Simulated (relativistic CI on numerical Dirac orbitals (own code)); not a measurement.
Ac39+: sensitivity of the levels to the model

Base calculation: Dirac-Coulomb-Breit CI, separate exchange-only KLI orbitals for each configuration, model QED, unscaled Slater integrals.

Configuration list (outside the closed core [Ar] 3d10): 4s2.4p6.4d10.4f4, 4s2.4p6.4d9.4f5, 4s2.4p6.4d10.4f3.5s, 4s2.4p5.4d10.4f5, 4s2.4p6.4d10.4f3.5p, 4s2.4p6.4d10.4f2.5s2, 4s2.4p6.4d10.4f2.5s.5p, 4s.4p6.4d10.4f5, 4s2.4p6.4d10.4f3.5d, 4s2.4p6.4d9.4f4.5s, 4s2.4p6.4d10.4f2.5p2, 4s2.4p6.4d10.4f2.5s.5d, 4s2.4p6.4d9.4f3.5s2, 4s2.4p6.4d10.4f3.5f, 4s2.4p6.4d10.4f2.5p.5d, 4s2.4p6.4d10.4f3.5g, 4s2.4p6.4d10.4f3.6s, 4p6.4d10.4f6, 4s2.4p6.4d10.4f3.6p, 4s2.4p6.4d10.4f3.6d. Levels of other configurations are missing.

Variants: (1) valence Slater integrals scaled by 0.9; (2) QED terms removed; (3) non-relativistic limit. Shifts of the energy above 4s2.4p6.4d10.4f4 5I_4, in cm⁻¹, for the lowest level and the first level of each name with at least 55 % of one term (blank where a level changes its place among those of its configuration and J or its character, or is not in the variant):

```csv
Level,Base,Δ(1),Δ(2),Δ(3)
4s2.4p6.4d10.4f4 5I_4,0,0,0,0
4s2.4p6.4d10.4f4 5I_5,65797,+2042,-300,-65797
4s2.4p6.4d10.4f4 5F_1,103508,-1956,-280,-59192
4s2.4p6.4d10.4f4 5D_1,192274,-9860,-305,
4s2.4p6.4d10.4f4 3P_1,211566,-3849,-587,-125388
4s2.4p6.4d10.4f4 3M_9,218098,-5202,-594,
4s2.4p6.4d10.4f4 3L_8,218957,-4842,-605,-139374
4s2.4p6.4d10.4f4 3I_6,231621,-6027,-595,
4s2.4p6.4d10.4f4 3M_10,253677,-8061,-626,-158442
4s2.4p6.4d10.4f4 3L_9,305007,-4611,-915,
```

At this charge energies of transitions that change n are usually good to better than 1 %, and those within a shell (Δn = 0) to a few per cent. Terms inside the open d or f shell come out 10 to 20 % too wide with unscaled integrals.

Ionisation energy from the two ground configurations alone: base 1739.93 eV. The NIST ASD value (theoretical) is 1750 eV.

LS names give the leading component of a level, which can be under half, so a name can repeat, a term be missing and a line seem to break the LS rules.

Run times: 4 timed runs behind this took 11 to 15 s of wall time each, on one thread (processor not recorded).
